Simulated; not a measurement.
All-electron atom: Fr I in [Hg] 6p5 7s1 7p1 (not the ground configuration). All-electron calculation, scalar-relativistic Kohn-Sham, r2SCAN, spin-polarised, spherical densities, finite nucleus; open shells are filled with parallel spins first (spin-orbit coupling, left out, can overturn this in heavy ions); meta-GGA in the generalised Kohn-Sham scheme; Fermi nuclear charge, rms radius 5.6951 fm. Program: a radial shooting solver on a logarithmic mesh with Libxc functionals.

Unscreened Slater integrals over Kohn-Sham orbitals (cm^-1). They are taken over the spin-up orbitals.

F0(7p,7p): 30679
F2(7p,7p): 16904
F0(7p,7s): 34274
G1(7p,7s): 19820
F0(7p,6p): 38719
F2(7p,6p): 8396.9
G0(7p,6p): 1510.4
G2(7p,6p): 2040.0
F0(7p,6s): 39329
G1(7p,6s): 2654.6
F0(7s,7s): 40491
F0(7s,6p): 49862
G1(7s,6p): 4559.8
F0(7s,6s): 50927
G0(7s,6s): 1893.9
F0(6p,6p): 90906
F2(6p,6p): 49532
F0(6p,6s): 99656
G1(6p,6s): 62348
F0(6s,6s): 112730

Derived for the open shells (J is the average intra-shell exchange parameter used in DFT+U). 6p: J = F2/5 = 9906 cm^-1. 7p: J = F2/5 = 3381 cm^-1.

The run behind this took 0.42 s of wall time on one thread (processor not recorded).
